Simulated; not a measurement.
Sr3+, configuration [Ar] 3d10 4s2 4p5. All-electron calculation, scalar-relativistic Kohn-Sham, PBE, spin-unpolarised, spherical densities, point nucleus. Program: a radial shooting solver on a logarithmic mesh with Libxc functionals.

Normalised radial functions P(r) = r R(r), r in bohr:

r	2p	3s	4p
0.003283	0.0184	0.1934	0.0027
0.004274	0.0297	0.2394	0.0044
0.005521	0.0473	0.2909	0.0070
0.00719	0.0760	0.3495	0.0112
0.009362	0.1213	0.4103	0.0179
0.01209	0.1891	0.4648	0.0279
0.01575	0.2950	0.5052	0.0434
0.02034	0.4462	0.5130	0.0655
0.02649	0.6674	0.4671	0.0974
0.03449	0.9670	0.3424	0.1399
0.04455	1.3318	0.1300	0.1896
0.05801	1.7585	-0.1778	0.2431
0.07494	2.1590	-0.5165	0.2827
0.09758	2.4518	-0.8017	0.2864
0.1271	2.4970	-0.8682	0.2221
0.1641	2.2288	-0.5925	0.0763
0.2137	1.6717	0.0532	-0.1444
0.2761	1.0289	0.8394	-0.3586
0.3595	0.4780	1.4590	-0.4642
0.4681	0.1581	1.5878	-0.3491
0.6046	0.0360	1.2485	-0.0174
0.7873	0.0046	0.7065	0.4349
1.017	0.0003	0.2893	0.7958
1.324	0.0000	0.0764	0.9254
1.724	0.0000	0.0121	0.7738
2.228	0.0000	0.0011	0.4819
2.9	0.0000	0.0000	0.2118
3.747	0.0000	0.0000	0.0642
4.879	0.0000	0.0000	0.0111

2p: eigenvalue -1948.1 eV, 0 radial nodes, <r> = 0.150 bohr, 90 % of the charge inside 0.245 bohr. 3s: eigenvalue -364.06 eV, 2 radial nodes at r = 0.0502, 0.210 bohr, <r> = 0.492 bohr, 90 % of the charge inside 0.729 bohr. 4p: eigenvalue -50.171 eV, 2 radial nodes at r = 0.181, 0.611 bohr, <r> = 1.49 bohr, 90 % of the charge inside 2.21 bohr.

The calculation behind this needed 0.1 s of wall time on one thread (processor not recorded).
